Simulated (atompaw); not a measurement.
How hard is this phosphorus (P) PAW (atompaw) potential?

| Quantity | Value |
| --- | --- |
| Element | P (Z = 15) |
| Generator | atompaw 4.2.0.5 |
| Type | PAW |
| Functional | LDA (PW92) |
| Relativity | scalar-relativistic |
| Frozen core | [Ne] |
| Valence charge | 5 |
| Reference configuration | 3s2 3p2.5 (charge +0.5) |
| Partial waves | 3s (bound): rc 1.75 bohr; 3s channel at -0.9 Ry: rc 1.75 bohr; 3p (bound): rc 1.35 bohr; 3p channel at -0.1 Ry: rc 1.35 bohr |
| Local potential | bessel scheme, radius 1.45 bohr |
| Core correction | smooth core density matched at 1.60 bohr |
| Augmentation charge | sinc compensation charge, radius 1.70 bohr; PAW radius 1.75 bohr; waves and projectors: custom rrkj gramschmidtortho |

The pseudo-atom Hamiltonian at the reference potential is diagonalised in spherical Bessel functions j_l(qr) that vanish at 20 bohr, with q² up to the cutoff. All-electron valence levels (Ry): 3s -1.3572, 3p -0.7165.

Task: How do the lowest levels (Ry) of each channel move with the cutoff, and are there ghosts?

Result:

| cutoff (Ry) | s #1 | p #1 | d #1 | f #1 | f #2 | Σ f·Δε (mRy) |
| --- | --- | --- | --- | --- | --- | --- |
| 8 | -1.3564 | -0.7109 | -0.0510 | 0.0375 | 0.1513 | 15.8 |
| 10 | -1.3568 | -0.7137 | -0.0518 | 0.0375 | 0.1512 | 8.1 |
| 12 | -1.3570 | -0.7139 | -0.0522 | 0.0375 | 0.1512 | 7.1 |
| 15 | -1.3571 | -0.7141 | -0.0524 | 0.0375 | 0.1512 | 6.4 |
| 18 | -1.3571 | -0.7147 | -0.0525 | 0.0375 | 0.1512 | 5.0 |
| 21 | -1.3572 | -0.7153 | -0.0526 | 0.0375 | 0.1512 | 3.4 |
| 25 | -1.3572 | -0.7160 | -0.0526 | 0.0375 | 0.1512 | 1.4 |
| 30 | -1.3573 | -0.7164 | -0.0526 | 0.0375 | 0.1512 | 0.5 |
| 35 | -1.3573 | -0.7164 | -0.0526 | 0.0375 | 0.1512 | 0.3 |
| 40 | -1.3573 | -0.7164 | -0.0526 | 0.0375 | 0.1512 | 0.3 |
| 400 | -1.3573 | -0.7165 | -0.0526 | 0.0375 | 0.1512 | 0.0 |

Result: no extra level below or beside the all-electron valence levels (s, p, d, f tested); 10 mRy is reached at 10 Ry and 1 mRy at 30 Ry.

Cost: the atompaw run behind this took 0.96 s (wall time) on one thread (processor not recorded).
